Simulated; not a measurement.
Someone meant to run PBE0/def2-SVP on F2Zn, charge -1, doublet, geometry from GFN2-xTB (such geometries of metal compounds can be far from the true shape) (a state made from the parent by changing its charge; the spin is typed, not shown lowest) (a gas-phase anion, which may not be bound at this level).

The input:
Input:
```yaml
crystal:
  periodic: [false, false, false]
  atoms:
    - {symbol: Zn, position: [0.15533084, 0.30763284, 0.31327485]}
    - {symbol: F, position_ang: [-0.49605456, 0.68622001, -1.58187777]}
    - {symbol: F, position_ang: [-0.02171490, -1.71166282, 0.53762827]}
basis:
  gaussian:
    orbitals: def2-SVP
hamiltonian:
  xc: pbe0
total_charge: -1
magnetization: {spin_polarized: true, initial_magnetization: 1}
```

The log (banner, timings and long lists left out):

```
Error: invalid value for `crystal.atoms`: an atom of a molecule in open space has symbol and position_ang alone
```

Problem. Diagnose this run.

Solution. position was typed without its unit. The program stops before any SCF cycle: `Error: invalid value for 'crystal.atoms': an atom of a molecule in open space has symbol and position_ang alone`. Mend: position_ang.
```diff
   atoms:
-    - {symbol: Zn, position: [0.15533084, 0.30763284, 0.31327485]}
+    - {symbol: Zn, position_ang: [0.15533084, 0.30763284, 0.31327485]}
```
The mended run converges to -1978.25813 Eh.
